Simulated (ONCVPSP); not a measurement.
## gold (Au): ONCV pseudisation with PBEsol, fully relativistic reference atom.

ONCVPSP 4.0.1 input, shortened (lines: element, Z, core and valence counts, functional; n l f; lmax; l rc ep ncon nbas qcut; lloc lpopt rc5 dvloc0; l nproj debl; icmod fcfact rcfact), PBEsol, fully relativistic:

```
  Au 79.00   10    4  -116133      upf
    1    0    2.00
    2    0    2.00
    2    1    6.00
    3    0    2.00
    3    1    6.00
    3    2   10.00
    4    0    2.00
    4    1    6.00
    4    2   10.00
    4    3   14.00
    5    0    2.00
    5    1    6.00
    5    2    9.00
    6    0    2.00
    2
    0    1.30    0.00    4    6    9.30
    1    1.70    0.00    4    8    8.20
    2    2.05    0.00    5    9    6.40
    4    5    1.10    3.00
    0    2    1.80
    1    2    1.10
    2    2    1.50
    2    0.30    0.70
```

Open shells are filled in proportion to 2j + 1.

All-electron outer shells of the reference configuration (PBEsol, scalar-relativistic, ld1.x):

```json
{"shell": "5s", "level (eV)": "-111.35", "outermost node (bohr)": "0.48", "outermost maximum (bohr)": "0.84"}
{"shell": "4f", "level (eV)": "-84.23", "outermost node (bohr)": "–", "outermost maximum (bohr)": "0.37"}
{"shell": "5p", "level (eV)": "-62.55", "outermost node (bohr)": "0.52", "outermost maximum (bohr)": "0.96"}
{"shell": "5d", "level (eV)": "-8.97", "outermost node (bohr)": "0.56", "outermost maximum (bohr)": "1.20"}
{"shell": "6s", "level (eV)": "-6.71", "outermost node (bohr)": "1.11", "outermost maximum (bohr)": "2.27"}
```

Is a potential produced?

No. ONCVPSP 4.0.1 stopped with "test_data: must have ncon+3 <= nbas <= ncon+5, l= 0": the input breaks a rule of the program on the basis size: nbas must lie between ncon + 3 and ncon + 5.

Timing: the ONCVPSP run behind this lasted 0.01 s of wall time on one thread (processor not recorded).
